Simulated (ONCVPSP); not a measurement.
uranium ONCV: all-electron and pseudo phase curves

U, optimised norm-conserving Vanderbilt (ONCV), made with ONCVPSP 4.0.1 (PBE, scalar-relativistic). Core [Xe] 4f14, reference 5d10 5f3 6s2 6p6 6d1 (charge +2). Waves: 6s: rc 2.30 bohr, ncon 3, nbas 6, qcut 5.6 1/bohr, 2 projectors, debl 2.2 Ha; 6p: rc 2.75 bohr, ncon 4, nbas 8, qcut 4 1/bohr, 2 projectors, debl 2.2 Ha; 5d+6d: rc 1.65 bohr, ncon 4, nbas 9, qcut 7.7 1/bohr, 2 projectors; 5f: rc 1.80 bohr, ncon 5, nbas 10, qcut 9.4 1/bohr, 2 projectors, debl 2.5 Ha. Local part: polynomial inside 1.60 bohr (lpopt 5, dvloc0 0 Ha). Core correction: polynomial model core, fcfact 0.35.

In the s channel the program set the typed energies aside and used -2.240, 0.050 Ha. In the p channel the program set the typed energies aside and used -1.333, 0.050 Ha.

The phase is arctan(r·R′/R) of the radial function R(r), unwrapped; energies in Ha, scanned from -6 to 5 Ha. A pole is an energy at which the radial function vanishes at the test radius. The pseudo phase is shifted by a multiple of π to meet the all-electron one at the reference energy, and phase errors are pseudo minus all-electron; the curves can meet again beyond the range given. Levels narrower than the energy grid can be missing from the lists of poles.

Task: For each channel, where are the poles, and over which energies does the pseudopotential scatter like the atom?

Result:

| channel | radius (bohr) | reference energy (Ha) | poles, all-electron | poles, pseudo | unbroken range about the reference energy with phases within 0.05 rad | phase error 1 Ha above the reference energy (rad) |
| --- | --- | --- | --- | --- | --- | --- |
| s | 2.33 | -2.24 | -1.98, 3.21 | -1.98, 3.19 | below 0.2 | -0.000 |
| p | 2.79 | -1.33 | -1.13, 2.34 | -1.13, 1.89, 2.92 | below 1.9 | -0.000 |
| d | 1.68 | -0.52 | -3.92, 4.87 | -3.92 | the whole range | +0.002 |
| f | 1.82 | -0.60 | 0.05 | 0.05 | the whole range | +0.000 |

Note: no bound ghost flagged; GHOST(+) flagged for s at 6.6 eV, p at 55.3 eV.

Phases in the d channel:

```json
{"E (Ha)": "-5.96", "all-electron": "1.282", "pseudo": "1.283"}
{"E (Ha)": "-5.40", "all-electron": "1.226", "pseudo": "1.226"}
{"E (Ha)": "-4.84", "all-electron": "1.069", "pseudo": "1.070"}
{"E (Ha)": "-4.28", "all-electron": "-0.869", "pseudo": "-0.869"}
{"E (Ha)": "-3.72", "all-electron": "-1.666", "pseudo": "-1.666"}
{"E (Ha)": "-3.16", "all-electron": "-1.789", "pseudo": "-1.789"}
{"E (Ha)": "-2.60", "all-electron": "-1.871", "pseudo": "-1.871"}
{"E (Ha)": "-2.04", "all-electron": "-1.960", "pseudo": "-1.960"}
{"E (Ha)": "-1.48", "all-electron": "-2.088", "pseudo": "-2.088"}
{"E (Ha)": "-0.92", "all-electron": "-2.310", "pseudo": "-2.310"}
{"E (Ha)": "-0.36", "all-electron": "-2.762", "pseudo": "-2.762"}
{"E (Ha)": "0.20", "all-electron": "-3.498", "pseudo": "-3.497"}
{"E (Ha)": "0.76", "all-electron": "-4.042", "pseudo": "-4.040"}
{"E (Ha)": "1.32", "all-electron": "-4.308", "pseudo": "-4.306"}
{"E (Ha)": "1.88", "all-electron": "-4.448", "pseudo": "-4.446"}
{"E (Ha)": "2.44", "all-electron": "-4.534", "pseudo": "-4.531"}
{"E (Ha)": "3.00", "all-electron": "-4.593", "pseudo": "-4.590"}
{"E (Ha)": "3.56", "all-electron": "-4.637", "pseudo": "-4.633"}
{"E (Ha)": "4.12", "all-electron": "-4.672", "pseudo": "-4.668"}
{"E (Ha)": "4.68", "all-electron": "-4.703", "pseudo": "-4.697"}
```

The phases are scanned on a grid, which can step over a narrow ghost, so a range of agreement may be shorter than given.

The ONCVPSP run behind this took 5.2 s (wall time) on one thread (processor not recorded).
